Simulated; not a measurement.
At+, configuration [Hg] 6p4. Calculated with a radial shooting solver on a logarithmic mesh with Libxc functionals: Dirac Kohn-Sham, PBE, spin-unpolarised, spherical densities, finite nucleus; open shells fill j = l - 1/2 first; Fermi nuclear charge, rms radius 5.5391 fm.

Normalised radial functions P(r) = r R(r) (large component), r in bohr:

```
   r/bohr * 5d5/2, o 6p3/2 (the largest magnitude, 1.02, reaches the edge; | marks zero, & curves that meet)
0.0005893                             &
0.0007987                             &
 0.001082                             &
 0.001467                             &
 0.001988                             &
 0.002694                             &
 0.003652                             &
 0.004949                             &
 0.006654                             *o
 0.009018                             *o
  0.01222                             *o
  0.01656                             |*o
  0.02245                             |*o
  0.03042                             | *o
  0.04123                             |  o*
  0.05588                             | o    *
  0.07573                            o|        *
   0.1026                          o  |         *
   0.1391                         o   |      *
   0.1885                           *o|
   0.2555                 *           |    o
   0.3463               *             |    o
   0.4693                          * o|
    0.636                     o       |              *
   0.8551                     o       |                          *
    1.159                             | o                       *
    1.571                             |             o  *
    2.129                             |       *          o
    2.885                             | *             o
     3.91                             *        o
    5.299                             *  o
    7.181                             *o
```

5d5/2: eigenvalue -46.247 eV, 2 radial nodes at r = 0.176, 0.496 bohr, <r> = 1.14 bohr, 90 % of the charge inside 1.69 bohr. 6p3/2: eigenvalue -13.303 eV, 4 radial nodes at r = 0.0687, 0.194, 0.457, 1.10 bohr, <r> = 2.58 bohr, 90 % of the charge inside 3.80 bohr.

The run behind this needed 0.16 s of wall time on one thread (processor not recorded).
